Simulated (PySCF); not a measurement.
## Correlation energy of Se²⁷⁺ (selenium, charge +27)

[He] 2s2 2p3, high-spin 4S determinant. All numbers are calculated (PySCF 2.14, scalar relativity by spin-free X2C-1e, in an even-tempered Gaussian basis (17 s from 8.1 bohr⁻², ratio 2.5; 10 p from 11 bohr⁻², ratio 2.5; 5 d from 43 bohr⁻², ratio 2.7; 4 f from 64 bohr⁻², ratio 2.7)). Frozen: nothing; 7 electrons correlated; the 11 highest virtual orbitals of each spin left out.

```tsv
level	correlation energy (mhartree)
CCSD	-214.68
(T)	-0.09
CCSD(T)	-214.77
```

Diagnostics: T1 = 0.00012, D1 = 0.0004, largest double amplitude 0.008.

Spin-orbit coupling is strong in this species (close to jj coupling), so the high-spin LS determinant is a model state, not a physical level.

Cost of the coupled-cluster step: 38 s of wall time on 1 thread of Neoverse-N1 (shared host), for 7 correlated electrons.

At this charge the one-electron X2C treatment keeps the bare 1/r₁₂, with no two-electron picture change or Breit term. That inflates the 1s pair energies well beyond their four-component values; and a scalar Hamiltonian misses the large spin-orbit splitting of the p shells, which matters for ns² → np² pairs.

Spin-orbit coupling is strong in this species, so the high-spin LS determinant is a model state.
